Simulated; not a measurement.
C₃H₉Ga, singlet: at the end structure of a reaction step.

The input file, in.yaml:

```yaml
crystal:
  periodic: [false, false, false]
  atoms:
    - {symbol: Ga, position_ang: [-1.025740, 0.191562, -0.578637]}
    - {symbol: C, position_ang: [1.686238, -0.718126, 0.678873]}
    - {symbol: C, position_ang: [-1.272185, -1.290579, -1.532362]}
    - {symbol: H, position_ang: [0.764848, -1.234453, 0.959166]}
    - {symbol: C, position_ang: [-0.884586, 1.814280, 0.461078]}
    - {symbol: H, position_ang: [2.518634, -1.405784, 0.825299]}
    - {symbol: H, position_ang: [1.662152, -0.432753, -0.375677]}
    - {symbol: H, position_ang: [1.826139, 0.164109, 1.302454]}
    - {symbol: H, position_ang: [-0.533552, -2.082355, -1.545131]}
    - {symbol: H, position_ang: [-2.136919, -1.412030, -2.173359]}
    - {symbol: H, position_ang: [0.009277, 2.375331, 0.186748]}
    - {symbol: H, position_ang: [-1.757947, 2.440333, 0.263548]}
    - {symbol: H, position_ang: [-0.856460, 1.590364, 1.528000]}
basis:
  gaussian: {orbitals: def2-TZVPP}
hamiltonian: {xc: pbe0, dispersion: d4}
output: {orbitals: {seedname: orbitals}}
```

Command:

```bash
dft run in.yaml --threads 8 --pin off --events-out ev --progress --plain --max-ram 19148MiB
```

What the program printed:

```
Functional definition: PBE0
  name "PBE0"
  cite "Adamo & Barone, J. Chem. Phys. 110, 6158 (1999) doi:10.1063/1.478522"
  cite "Perdew, Burke & Ernzerhof, Phys. Rev. Lett. 77, 3865 (1996) doi:10.1103/PhysRevLett.77.3865"
  parent pbe
  parameter a = 0.25
  parameter kappa = 0.804
  parameter beta = 0.06672455060314922
  exchange = (1 - a)*pbe_x(kappa = kappa, mu = beta*pi^2/3) + a*exact_x
  correlation = pbe_c(beta = beta)
1484 factors; their error is unknown
mean field evaluation 1: about -55605.1869 eV, gradient 9.2e1 eV
mean field evaluation 2: about -55582.6176 eV, gradient 1.2e2 eV
mean field evaluation 4: about -55623.9677 eV, gradient 9.3e0 eV
mean field evaluation 8: about -55624.1620 eV, gradient 2.0e-1 eV
mean field evaluation 16: about -55624.3380 eV, gradient 1.5e-4 eV
mean field -55624.33800429 eV, -2044.1567181270 hartree, gradient 3.9e-5 eV, S^2 0.000000; 0 other end points of the search recorded, 0 dependent functions left out
reference -55624.33803861 eV, -2044.1567193883 hartree; 29, 29 occupied and 238, 238 virtual orbitals, 1484 factors
Total energy: -55624.52455499 eV, -2044.1635737389 hartree
```

The run took 2.5 s on 8 CPU threads of an Intel Xeon Platinum 8488C (shared host), with 0.73 GiB of host memory at its peak.
